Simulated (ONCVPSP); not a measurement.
## Te (Z = 52) ONCV: all-electron and pseudo phase curves

```
Element                 : Te (Z = 52)
Generator               : ONCVPSP 4.0.1
Type                    : optimised norm-conserving Vanderbilt (ONCV)
Functional              : PBE
Relativity              : scalar-relativistic
Frozen core             : [Kr]
Valence charge          : 16
Reference configuration : 4d10 5s2 5p3 (charge +1)
Partial waves           : 5s: rc 1.60 bohr, ncon 4, nbas 9, qcut 3.2 1/bohr, 2 projectors, debl 3.3 Ha; 5p: rc 1.65 bohr, ncon 4, nbas 9, qcut 4.6 1/bohr, 1 projector; 4d: rc 1.55 bohr, ncon 4, nbas 9, qcut 9 1/bohr, 2 projectors, debl 1.55 Ha
Local potential         : polynomial inside 1.05 bohr (lpopt 5, dvloc0 0 Ha)
Core correction         : polynomial model core, fcfact 0.4
```

In the d channel the program set the typed energies aside and used -1.862, 0.250 Ha.

The phase is arctan(r·R′/R) of the radial function R(r), unwrapped; energies in Ha, scanned from -3 to 5 Ha. A pole is an energy at which the radial function vanishes at the test radius. The pseudo phase is shifted by a multiple of π to meet the all-electron one at the reference energy, and phase errors are pseudo minus all-electron; the curves can meet again beyond the range given. Levels narrower than the energy grid can be missing from the lists of poles.

Question: For each channel, where are the poles, and over which energies does the pseudopotential scatter like the atom?

Answer:

| channel | radius (bohr) | reference energy (Ha) | poles, all-electron | poles, pseudo | unbroken range about the reference energy with phases within 0.05 rad | phase error 1 Ha above the reference energy (rad) |
| --- | --- | --- | --- | --- | --- | --- |
| s | 1.62 | -0.86 | 3.49 | 3.47 | the whole range | -0.001 |
| p | 1.67 | -0.50 | 4.24 | 3.00 | below 1.8 | -0.028 |
| d | 1.57 | -1.86 | -1.36 | -1.36, 4.97 | below 1.8 | -0.000 |

Note: ghosts flagged at negative energy: s at -123.9 eV, p at -92.8 eV; no localised positive-energy state flagged. A true bound ghost makes a file unfit for plane-wave use.

Phases in the p channel:

```tsv
E (Ha)	all-electron	pseudo
-2.98	1.250	1.276
-2.76	1.221	1.226
-2.54	1.189	1.185
-2.32	1.152	1.143
-2.10	1.109	1.098
-1.88	1.057	1.045
-1.66	0.993	0.981
-1.44	0.911	0.900
-1.22	0.805	0.796
-1.00	0.664	0.658
-0.78	0.475	0.473
-0.56	0.230	0.230
-0.34	-0.062	-0.063
-0.12	-0.359	-0.366
0.10	-0.617	-0.633
0.32	-0.818	-0.842
0.54	-0.969	-0.998
0.76	-1.082	-1.115
0.98	-1.167	-1.205
1.20	-1.234	-1.275
1.42	-1.288	-1.332
1.64	-1.331	-1.379
1.86	-1.368	-1.419
2.08	-1.398	-1.453
2.30	-1.425	-1.485
2.52	-1.448	-1.513
2.74	-1.469	-1.540
2.96	-1.487	-1.566
3.18	-1.504	-1.591
3.40	-1.520	-1.617
3.62	-1.534	-1.645
3.84	-1.548	-1.675
4.06	-1.561	-1.709
4.28	-1.573	-1.748
4.50	-1.585	-1.797
4.72	-1.597	-1.861
4.94	-1.609	-1.949
```

Timing: the ONCVPSP run behind this took 4.4 s of wall time on one thread (processor not recorded).
